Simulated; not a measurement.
The numbers below are computed, except where a source is named.
The nobelium ion No3+, 99 electrons, occupied as [Rn] 5f12.75 6f0.25 (fractional occupations, a model configuration).

Code: a radial shooting solver on a logarithmic mesh with Libxc functionals. Model: Dirac Kohn-Sham, PBE, spin-unpolarised, spherical densities, point nucleus; open shells fill j = l - 1/2 first.

Energy parts (Ry):
total: -73620.1771
kinetic: 97070.5809
electron-nucleus: -196313.5483
Hartree: 26788.9059
exchange-correlation: -1166.1156

Orbitals (lengths in bohr, moments of r in powers of bohr):
| orbital | occ. | eigenvalue (Ry) | <r> | small-component weight |
|---|---|---|---|---|
| 1s1/2 | 2 | -11027.25 | 0.01157 | 1.64e-01 |
| 2s1/2 | 2 | -2146.935 | 0.04770 | 3.95e-02 |
| 2p1/2 | 2 | -2075.186 | 0.03802 | 3.96e-02 |
| 2p3/2 | 4 | -1597.459 | 0.04974 | 3.18e-02 |
| 3s1/2 | 2 | -560.5954 | 0.1251 | 1.37e-02 |
| 3p1/2 | 2 | -528.3340 | 0.1168 | 1.37e-02 |
| 3p3/2 | 4 | -415.2884 | 0.1377 | 1.14e-02 |
| 3d3/2 | 4 | -367.0720 | 0.1180 | 1.13e-02 |
| 3d5/2 | 6 | -345.7615 | 0.1240 | 1.07e-02 |
| 4s1/2 | 2 | -152.6340 | 0.2695 | 5.18e-03 |
| 4p1/2 | 2 | -137.7394 | 0.2665 | 5.07e-03 |
| 4p3/2 | 4 | -106.7765 | 0.3060 | 4.18e-03 |
| 4d3/2 | 4 | -84.02695 | 0.2991 | 3.96e-03 |
| 4d5/2 | 6 | -78.61188 | 0.3103 | 3.76e-03 |
| 4f5/2 | 6 | -48.63545 | 0.2921 | 3.42e-03 |
| 4f7/2 | 8 | -47.11340 | 0.2974 | 3.34e-03 |
| 5s1/2 | 2 | -37.17411 | 0.5453 | 1.83e-03 |
| 5p1/2 | 2 | -30.98515 | 0.5609 | 1.72e-03 |
| 5p3/2 | 4 | -22.82691 | 0.6434 | 1.37e-03 |
| 5d3/2 | 4 | -13.95922 | 0.6995 | 1.15e-03 |
| 5d5/2 | 6 | -12.76237 | 0.7272 | 1.07e-03 |
| 5f5/2 | 6 | -2.95711 | 0.9865 | 6.15e-04 |
| 5f7/2 | 6.75 | -2.77401 | 1.017 | 5.84e-04 |
| 6s1/2 | 2 | -7.07173 | 1.190 | 4.52e-04 |
| 6p1/2 | 2 | -5.18693 | 1.314 | 3.67e-04 |
| 6p3/2 | 4 | -3.86537 | 1.567 | 2.55e-04 |
| 6f5/2 | 0.25 | -0.74649 | 4.783 | 2.44e-05 |
| 6f7/2 | 0 | -0.74220 | 4.828 | 2.48e-05 |

The highest occupied level is 6f5/2 at -10.157 eV. The density falls to 0.001 e/bohr^3 at r = 3.37 bohr. Summed over all electrons, <r^2> = 52.61 bohr^2, which gives a Langevin (diamagnetic) susceptibility term of -41.7 x 10^-6 cm^3/mol.

Cost: the calculation behind this took 0.36 s of wall time on one thread (processor not recorded).
